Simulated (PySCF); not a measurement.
**Shifts of the heteroatoms**

Atom-mapped SMILES (the numbers label the heavy atoms): `[F:1][C:2]([F:3])([F:4])[O:5][CH2:6][SiH3:7]`. Each H is labelled by its parent atom.

Non-relativistic, single conformer, one averaged value for each set of equivalent atoms, no solvent model. GFN2-xTB structure; NMR shieldings at PBE0/pcSseg-1/GIAO; PySCF 2.14.

(1) What are the $^{19}$F shifts?

(2) What are the $^{29}$Si shifts?

(3) What are the $^{17}$O shifts?

## Answers

(1) 
```csv
atoms,environment,σ (ppm),δ (ppm)
F1/F3/F4,fluorine of an OCF3 group,251.2,-66.0
```

Shieldings were converted by a linear fit to measured shifts: $^{19}$F: δ = 146.13 − 0.903σ +14.6 on sp3 carbon (rms 6.0 ppm, 223 shifts, 7.0 ppm with the 5 outliers that the fit left out vs CFCl3, solution or neat liquid). A few per cent of atoms miss by over 2 rms, more outside the fitted compound classes.

On a 500 MHz spectrometer $^{19}$F resonates near 470.5 MHz, so 1 ppm is 470.5 Hz.

(2) 
| atoms | environment | σ (ppm) | δ (ppm) |
| --- | --- | --- | --- |
| Si7 | silicon bonded to C, 3 H | 420.8 | -65.9 |

Shieldings were converted by a linear fit to measured shifts: $^{29}$Si: δ = 279.94 − 0.822σ (rms 8.9 ppm, 72 shifts, 25.8 ppm with the 6 outliers that the fit left out vs TMS, solution or neat liquid). Occasional misses reach two or three times the rms, and more in compound classes unlike the fitted ones.

On a 500 MHz spectrometer $^{29}$Si resonates near 99.3 MHz, so 1 ppm is 99.3 Hz.

(3) 
```csv
atoms,environment,σ (ppm),δ (ppm)
O5,ether oxygen,245.3,43.3
```

Shieldings were converted by a linear fit to measured shifts: $^{17}$O (scatter 10.7 ppm rms, 12.2 ppm with the 3 outliers that the fit left out vs liquid water, solution or neat liquid). A few per cent of atoms miss by over 2 rms, more outside the fitted compound classes.

On a 300 MHz spectrometer $^{17}$O resonates near 40.7 MHz, so 1 ppm is 40.7 Hz.

Cost: the PBE0/pcSseg-1 NMR shielding run behind this (12 atoms in its input) took 30 s on one thread of Arm Neoverse N1, with a peak memory of 0.71 GiB. The host was shared, so the time is rough.
